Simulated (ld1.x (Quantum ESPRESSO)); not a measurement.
# Building the TM potential for Tm (BLYP, scalar-relativistic).

```
Element                 : Tm (Z = 69)
Generator               : ld1.x (Quantum ESPRESSO) 7.5
Type                    : norm-conserving Troullier–Martins (Kleinman–Bylander form)
Functional              : BLYP
Relativity              : scalar-relativistic
Frozen core             : [Kr] 4d10
Valence charge          : 23
Reference configuration : 4f13 5s2 5p6 5d0 6s1.5 6p0.5
Partial waves           : 5s (bound): rc 1.45 bohr; 5p (bound): rc 2.00 bohr; 4f (bound): rc 0.65 bohr; 5d (bound, empty): rc 3.20 bohr
Local potential         : the d channel
Core correction         : a·sin(br)/r model core inside 0.35 bohr
```

Occupied shells without a wave of their own: 6p, 6s. They enter only through the test configuration that unscreens the potential, and ld1.x also counts them in the model core charge.

All-electron outer shells of the reference configuration (BLYP, scalar-relativistic, ld1.x):

```json
{"shell": "4p", "level (eV)": "-326.77", "outermost node (bohr)": "0.26", "outermost maximum (bohr)": "0.49"}
{"shell": "4d", "level (eV)": "-172.14", "outermost node (bohr)": "0.24", "outermost maximum (bohr)": "0.50"}
{"shell": "5s", "level (eV)": "-53.99", "outermost node (bohr)": "0.59", "outermost maximum (bohr)": "1.10"}
{"shell": "5p", "level (eV)": "-27.51", "outermost node (bohr)": "0.63", "outermost maximum (bohr)": "1.26"}
{"shell": "6s", "level (eV)": "-4.26", "outermost node (bohr)": "1.49", "outermost maximum (bohr)": "3.21"}
{"shell": "4f", "level (eV)": "-3.68", "outermost node (bohr)": "–", "outermost maximum (bohr)": "0.50"}
{"shell": "6p", "level (eV)": "-1.34", "outermost node (bohr)": "1.84", "outermost maximum (bohr)": "4.67"}
{"shell": "5d", "level (eV)": "-1.25", "outermost node (bohr)": "0.72", "outermost maximum (bohr)": "2.10"}
```

Task: Does this generation succeed?

Result: No. ld1.x (Quantum ESPRESSO) 7.5 stopped with "run_pseudo: Errors in PS-KS equation": the pseudo-atom solver did not find the valence states with the expected number of nodes, which is the usual sign of a ghost state. Before that it printed "Warning: n=2, l=0 expected 1 nodes, found 2".

The run behind this lasted 1.3 s of wall time on one thread (processor not recorded).
